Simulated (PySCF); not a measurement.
Positional isomers: benzene trifluoromethyl+boryl. Gas-phase values, no solvent. One relaxed conformer stands for each flexible species; it need not be the lowest. Strings in code marks are SMILES.

The T1 excitation (TDA) from two functionals at the same geometries (r2SCAN-D4/def2-SVP), both in PySCF: PBE-D3(BJ)/def2-TZVP and r2SCAN-D4/def2-TZVP. Excitations are Tamm–Dancoff values on a coarser integration grid. The basis has no diffuse functions, so Rydberg states are missing or too high.

```tsv
species	PBE-D3(BJ)/def2-TZVP (eV)	r2SCAN-D4/def2-TZVP (eV)
`c1c(ccc(c1)B)C(F)(F)F`	3.40	3.40
`Bc1cccc(C(F)(F)F)c1`	3.47	3.44
`Bc1ccccc1C(F)(F)F`	4.05	3.82
```

Over these rows, which are all three positional isomers (para, meta and ortho), PBE minus r2SCAN-D4: mean +0.09 eV, from 0.00 eV to +0.23 eV.
